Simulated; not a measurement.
Values are calculated unless marked as measured or tabulated.
Q: Neutral lawrencium: order these configurations by energy. Level of theory: scalar-relativistic Kohn-Sham, r2SCAN, spin-polarised, spherical densities, finite nucleus; meta-GGA in the generalised Kohn-Sham scheme; Fermi nuclear charge, rms radius of each element as measured or else 0.836 A^(1/3) + 0.57 fm (a radial shooting solver on a logarithmic mesh with Libxc functionals). Open shells are filled with parallel spins first. [Rn] 5f14 6d1 7s1 7p1; [Rn] 5f14 6d1 7s2; [Rn] 5f14 6d2 7s1; [Rn] 5f14 7s1 7p2; [Rn] 5f14 7s2 7p1.

A: From the lowest, in eV above it: [Rn] 5f14 6d1 7s2 0.000; [Rn] 5f14 7s2 7p1 0.493; [Rn] 5f14 6d2 7s1 2.671; [Rn] 5f14 6d1 7s1 7p1 3.084; [Rn] 5f14 7s1 7p2 4.021.

Timing: 5 timed runs behind this took 0.34 to 5.4 s of wall time each (median 0.58 s), on one thread (processor not recorded).
